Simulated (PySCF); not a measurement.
Species: chlorodimethylsilane, C2H7ClSi.
Numbering: `[CH3:1][SiH:2]([CH3:3])[Cl:4]` (hydrogens: H5, H6, H7 on C1; H8 on Si2; H9, H10, H11 on C3)

Geometry (PBE0-D3(BJ)/def2-TZVP, Å), atoms numbered from 1 in this order:
```xyz
11
C2H7ClSi angstrom
C     -1.5154    0.1770    0.4234
Si     0.1597    0.6048   -0.2592
C      1.3092   -0.8563   -0.2927
Cl     1.0018    2.0658    0.9424
H     -2.0074   -0.5621   -0.2150
H     -2.1533    1.0615    0.4756
H     -1.4273   -0.2405    1.4289
H      0.0372    1.2016   -1.6139
H      2.2954   -0.5635   -0.6583
H      1.4265   -1.2799    0.7073
H      0.9159   -1.6341   -0.9532
```

All values: wB97X-D/pcSseg-2 (PySCF, non-relativistic), on one gas-phase PBE0-D3(BJ)/def2-TZVP geometry that isn't relaxed in the solvent. The solvent is an IEF-PCM continuum (van der Waals radii × 1.2). Only the electrostatic response of the medium enters.

Gas phase at wB97X-D/pcSseg-2: HOMO -10.44 eV, LUMO 2.15 eV, dipole 2.25 D.

Question: What does the continuum do to the energy, the frontier levels and the dipole at wB97X-D/pcSseg-2 in chloroform?

Answer: 
```
   solvent      ε  E(solvent) − E(gas) (kcal/mol)  polarisation term (kcal/mol)  distortion of the solute (kcal/mol)  HOMO (eV)  LUMO (eV)  dipole (D)
chloroform  4.711                           -1.84                         -2.05                                 0.21     -10.40       2.41        2.72
```

Polarisation term: ½ Σ q·V over the induced surface charges. Distortion: the rise of the solute's own energy as its density leaves the gas-phase optimum.

Question: Which radius a makes the point-dipole formula ΔE = −[(ε − 1)/(2ε + 1)]·μ²/a³ give the value in chloroform, with the gas-phase dipole?

Answer: μ = 0.884 au and |ΔE| = 0.00293 Eh give a = 2.41 Å; the farthest nucleus lies 2.48 Å from the centroid of the nuclei, so such a sphere wouldn't even hold the nuclei. The formula assumes a rigid point dipole at the centre of a sphere.

Question: Give the dipole vector in the frame of the coordinates (D, pointing from negative to positive charge), gas and chloroform.

Answer: Gas (-0.90, -1.94, -0.69), solvent (-1.09, -2.35, -0.84). Its length changes by +21 % and its direction by less than 1°.

The pairwise dispersion term of wB97X-D wasn't added to the energies; at a given geometry it leaves orbitals and properties as they are.

Two timed runs behind this (wB97X-D/pcSseg-2 NMR shielding; inputs of 11 atoms) needed 25 s of wall time each, on one thread of Arm Neoverse V2. The hosts were shared with other jobs, which can slow a run.
